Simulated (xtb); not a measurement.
C7H7, charge +1, singlet, geometry from GFN2-xTB (a state made from the parent by changing its charge); GFN0-xTB in xtb.

Here is a job for xtb.
```
$ xtb mol.xyz --gfn 0 --chrg 1 --ohess --json

# file mol.xyz
14

C      2.29343534     0.49391118     0.32169268
C      0.85748871     0.18805975     0.11299353
C      0.49672912    -1.18720891    -0.05724573
C     -0.80305290    -1.29931904    -0.21768404
C     -1.89355458    -0.55593682    -0.27553294
C     -1.48188375     0.78916309    -0.09897274
C     -0.16015798     1.13244530     0.08566963
H      2.61964282     0.14454779     1.30191924
H      2.91753649     0.00670887    -0.42537173
H      2.45931238     1.56716492     0.26787323
H      1.24722224    -1.95776900    -0.03884145
H     -2.92027566    -0.83484168    -0.42398510
H     -2.26787000     1.53107843    -0.12032076
H      0.09040782     2.17642333     0.21320428
```

### Question
Predict the main parts of the log of this xtb run.

### Answer

```
   ID    Z sym.   atoms
    1    6 C      1-7
    2    1 H      8-14

           -------------------------------------------------
          |                Calculation Setup                |
           -------------------------------------------------

           -------------------------------------------------
          |                 G F N 0 - x T B                 |
           -------------------------------------------------

          ...................................................
          :                      SETUP                      :
          :.................................................:
          :  # basis functions                  42          :
          :  # atomic orbitals                  42          :
          :  # shells                           28          :
          :  # electrons                        34          :
          :  electronic temp.          300.0000000     K    :
          :  accuracy                    1.0000000          :
          :  -> integral cutoff          0.2500000E+02      :
          :  -> integral neglect         0.1000000E-07      :
          ...................................................

         :::::::::::::::::::::::::::::::::::::::::::::::::::::
         ::                     SUMMARY                     ::
         :::::::::::::::::::::::::::::::::::::::::::::::::::::
         :: total energy             -16.859080321565 Eh    ::
         :: gradient norm              0.027574756677 Eh/a0 ::
         :: HOMO-LUMO gap              2.352995539481 eV    ::
         ::.................................................::
         :: H0 energy                -18.574029962681 Eh    ::
         :: repulsion energy           0.378273031130 Eh    ::
         :: electrostat energy         1.340827514043 Eh    ::
         :: -> Gsolv                   0.000000000000 Eh    ::
         ::    -> Gsasa                0.000000000000 Eh    ::
         ::    -> Gshift               0.000000000000 Eh    ::
         :: dispersion energy         -0.004150904058 Eh    ::
         :: short-range corr.          0.000000000000 Eh    ::
         :: add. restraining           0.000000000000 Eh    ::
         :: total charge               1.000000000000 e     ::
         :::::::::::::::::::::::::::::::::::::::::::::::::::::

      -----------------------------------------------------------
     |                   =====================                   |
     |                        A N C O P T                        |
     |                   =====================                   |
     |               Approximate Normal Coordinate               |
     |                Rational Function Optimizer                |
      -----------------------------------------------------------
      -----------------------------------------------------------
     |                   =====================                   |
     |                        A N C O P T                        |
     |                   =====================                   |
     |               Approximate Normal Coordinate               |
     |                Rational Function Optimizer                |
      -----------------------------------------------------------

          ...................................................
          :                      SETUP                      :
          :.................................................:
          :   optimization level            normal          :
          :   max. optcycles                   200          :
          :   ANC micro-cycles                  20          :
          :   degrees of freedom                36          :
          :.................................................:
          :   RF solver                   davidson          :
          :   write xtbopt.log                true          :
          :   linear?                        false          :
          :   energy convergence         0.5000000E-05 Eh   :
[...]
 * total energy  :   -16.8590803 Eh     change        0.0000000E+00 Eh
 * total energy  :   -16.8596290 Eh     change       -0.5486407E-03 Eh
 * total energy  :   -16.8598537 Eh     change       -0.2247450E-03 Eh
 * total energy  :   -16.8598740 Eh     change       -0.2031877E-04 Eh
 * total energy  :   -16.8598810 Eh     change       -0.6989286E-05 Eh
 * total energy  :   -16.8598822 Eh     change       -0.1216025E-05 Eh
   *** GEOMETRY OPTIMIZATION CONVERGED AFTER 6 ITERATIONS ***
         :: total energy             -16.859882231289 Eh    ::
[...]
   9:  0.00  10:  0.00  11:  0.00  12:  0.00  13:  0.00  14:  0.00  15:  0.00  16:  0.00
  17:  0.00  18:  0.00  19:  0.00  20:  0.00  21:  0.00  22:  0.00  23:  0.00  24:  0.00
Molecule has no symmetry elements
It seems to be the C1 point group
  25:  0.00  26:  0.00  27:  0.00  28:  0.00  29:  0.00  30:  0.00  31:  0.00  32:  0.00
  33:  0.00  34:  0.00  35:  0.00  36:  0.00  37:  0.00  38:  0.00  39:  0.00  40:  0.00
  41:  0.00  42:  0.00
 output can be read by thermo (or use thermo option).
 writing <g98.out> molden fake output.
 recommended (thermochemical) frequency scaling factor: 1.0
           -------------------------------------------------
          |             Thermodynamic Functions             |
           -------------------------------------------------

c1  symmetry found (for desy threshold:  0.10E+00) used in thermo

          ...................................................
          :                      SETUP                      :
          :.................................................:
          :  # frequencies                          36      :
          :  # imaginary freq.                       0      :
          :  linear?                             false      :
          :  only rotor calc.                    false      :
          :  symmetry                               c1      :
          :  rotational number                       1      :
          :  scaling factor                  1.0000000      :
          :  rotor cutoff                   50.0000000 cm⁻¹ :
          :  imag. cutoff                  -20.0000000 cm⁻¹ :
          :.................................................:

    mode    ω/cm⁻¹     T·S(HO)/kcal·mol⁻¹    T·S(FR)/kcal·mol⁻¹   T·S(vib)
   ------------------------------------------------------------------------
       1     19.98    -1.97844 (  2.49%)    -1.32687 ( 97.51%)    -1.34308
       2    189.70    -0.66510 ( 99.52%)    -0.66139 (  0.48%)    -0.66509
   ------------------------------------------------------------------------

   temp. (K)  partition function   enthalpy   heat capacity  entropy
                                   cal/mol     cal/K/mol   cal/K/mol   J/K/mol
 298.15  VIB   52.0                 2486.859     18.453     14.064
         ROT  0.160E+06              888.752      2.981     26.790
         INT  0.831E+07             3375.612     21.433     40.854
         TR   0.842E+27             1481.254      4.968     39.423
         TOT                        4856.8657    26.4016    80.2775   335.8811

       T/K    H(0)-H(T)+PV         H(T)/Eh          T*S/Eh         G(T)/Eh
   ------------------------------------------------------------------------
    298.15    0.773991E-02    0.117216E+00    0.381424E-01    0.790736E-01
   ------------------------------------------------------------------------

         :::::::::::::::::::::::::::::::::::::::::::::::::::::
         ::                  THERMODYNAMIC                  ::
         :::::::::::::::::::::::::::::::::::::::::::::::::::::
         :: total free energy         -16.780808666316 Eh   ::
         ::.................................................::
         :: total energy              -16.859882231289 Eh   ::
         :: zero point energy           0.109476093635 Eh   ::
         :: G(RRHO) w/o ZPVE           -0.030402528662 Eh   ::
         :: G(RRHO) contrib.            0.079073564973 Eh   ::
         :::::::::::::::::::::::::::::::::::::::::::::::::::::

optimized geometry written to: xtbopt.xyz

           -------------------------------------------------
          | TOTAL ENERGY              -16.859882231289 Eh   |
          | TOTAL ENTHALPY            -16.742666229500 Eh   |
          | TOTAL FREE ENERGY         -16.780808666316 Eh   |
          | GRADIENT NORM               0.000571913326 Eh/α |
          | HOMO-LUMO GAP               2.290939337074 eV   |
           -------------------------------------------------

normal termination of xtb
```
